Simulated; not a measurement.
Values are calculated unless marked as measured or tabulated.
All-electron atom: neutral mendelevium in [Rn] 5f13 7s2. Level of theory: Dirac Kohn-Sham, PBEsol, spin-unpolarised, spherical densities, point nucleus; open shells fill j = l - 1/2 first (a radial shooting solver on a logarithmic mesh with Libxc functionals).

Normalised radial functions P(r) = r R(r) (large component), r in bohr:

r            6p1/2    6p3/2
0.0006835   0.0145   0.0008
0.0008021   0.0165   0.0011
0.0009413   0.0187   0.0015
0.001105    0.0213   0.0020
0.001307    0.0244   0.0027
0.001533    0.0279   0.0036
0.0018      0.0321   0.0047
0.002112    0.0369   0.0063
0.002478    0.0425   0.0083
0.002908    0.0491   0.0109
0.003413    0.0568   0.0143
0.004005    0.0658   0.0187
0.0047      0.0762   0.0242
0.005515    0.0882   0.0313
0.006524    0.1025   0.0405
0.007656    0.1176   0.0512
0.008985    0.1339   0.0642
0.01054     0.1509   0.0793
0.01237     0.1676   0.0964
0.01452     0.1823   0.1149
0.01704     0.1930   0.1336
0.02        0.1968   0.1506
0.02347     0.1900   0.1631
0.02754     0.1691   0.1676
0.03232     0.1306   0.1597
0.03823     0.0693   0.1336
0.04486    -0.0073   0.0887
0.05264    -0.0950   0.0243
0.06178    -0.1811  -0.0544
0.0725     -0.2465  -0.1356
0.08508    -0.2691  -0.2008
0.09984    -0.2295  -0.2280
0.1172     -0.1209  -0.1978
0.1375      0.0420  -0.1033
0.1613      0.2180   0.0408
0.1909      0.3499   0.2013
0.224       0.3614   0.3028
0.2628      0.2302   0.2999
0.3084     -0.0192   0.1712
0.362      -0.3030  -0.0531
0.4248     -0.5044  -0.2929
0.4985     -0.5228  -0.4461
0.585      -0.3228  -0.4340
0.6865      0.0434  -0.2398
0.8056      0.4597   0.0820
0.9453      0.8013   0.4338
1.118       0.9907   0.7304
1.312       0.9932   0.8819
1.54        0.8607   0.8938
1.807       0.6572   0.7933
2.121       0.4450   0.6279
2.489       0.2669   0.4462
2.921       0.1410   0.2850
3.427       0.0649   0.1628
4.022       0.0256   0.0822
4.72        0.0084   0.0360
5.583       0.0021   0.0126
6.552       0.0004   0.0038
7.689       0.0001   0.0009
9.023       0.0000   0.0002
10.59       0.0000   0.0000
12.43       0.0000   0.0000

6p1/2: eigenvalue -37.522 eV, 4 radial nodes at r = 0.0442, 0.132, 0.305, 0.675 bohr, <r> = 1.37 bohr, 90 % of the charge inside 1.99 bohr. 6p3/2: eigenvalue -21.953 eV, 4 radial nodes at r = 0.0554, 0.155, 0.350, 0.776 bohr, <r> = 1.68 bohr, 90 % of the charge inside 2.46 bohr.

Run time: the calculation behind this took 0.26 s of wall time on one thread (processor not recorded).
